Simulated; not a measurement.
Valence configurations of Cf+ (all share [Rn]). All-electron calculation, scalar-relativistic Kohn-Sham, PBE, spin-unpolarised, spherical densities, finite nucleus; Fermi nuclear charge, rms radius 5.84 fm (estimated from 0.836 A^(1/3) + 0.57 fm). Program: a radial shooting solver on a logarithmic mesh with Libxc functionals. Energies are relative to 5f10 7s1; eigenvalues in eV.

5f10 7s1: E (eV) 0.000; e(5f) -10.708; e(7s) -9.333
5f11: E (eV) 0.326; e(5f) -6.010
5f9.5 7s1.5: E (eV) 1.201; e(5f) -13.405; e(7s) -10.054
5f10 7s0.5 7p0.5: E (eV) 2.121; e(5f) -11.553; e(7p) -5.572; e(7s) -9.858
5f9 7s2: E (eV) 3.433; e(5f) -16.260; e(7s) -10.770
5f10 7p1: E (eV) 4.277; e(5f) -12.379; e(7p) -6.007
5f9.5 7s0.5 7p1: E (eV) 5.811; e(5f) -15.063; e(7p) -6.349; e(7s) -11.037
5f9 7s1 7p1: E (eV) 8.385; e(5f) -17.902; e(7p) -6.691; e(7s) -11.727
5f9 6d1 7p1: E (eV) 10.442; e(5f) -16.509; e(6d) -8.941; e(7p) -6.351
5f8 6d1 7s1 7p1: E (eV) 18.102; e(5f) -22.302; e(6d) -11.071; e(7p) -6.973; e(7s) -12.411

NIST lists [Rn] 5f10 7s1 as the ground configuration; this level of theory agrees among the configurations tried. The energies are those of spherical spin-averaged densities, not of single terms.

Timing: 10 timed runs behind this needed 0.16 to 0.18 s of wall time each (median 0.17 s), on one thread (processor not recorded).
